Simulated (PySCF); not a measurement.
```xyz
10

Si     1.6028     0.5099     0.1969
Si     0.7593    -0.5807    -1.6535
C     -0.7321    -1.1664    -0.6365
Si    -0.8023     0.6224     0.0265
H      1.6909     0.0047     1.5997
H      2.4853     1.6900     0.0167
H     -1.5568    -1.5461    -1.2369
H     -0.5955    -1.7748     0.2617
H     -1.2863     0.6284     1.4296
H     -1.5653     1.6127    -0.7696
```

Charge 0, multiplicity 1.

Problem. Give the Mulliken and meta-Löwdin atomic charges from PBE0-D3(BJ)/def2-TZVP (PySCF).

Solution. 
| atom | Mulliken (e) | meta-Löwdin (e) |
|---|---|---|
| Si1 | -0.03 | 0.07 |
| Si2 | 0.04 | 0.17 |
| C3 | -0.40 | -0.65 |
| Si4 | 0.06 | 0.36 |
| H5 | 0.00 | -0.06 |
| H6 | 0.00 | -0.06 |
| H7 | 0.15 | 0.14 |
| H8 | 0.16 | 0.14 |
| H9 | 0.01 | -0.05 |
| H10 | 0.00 | -0.07 |
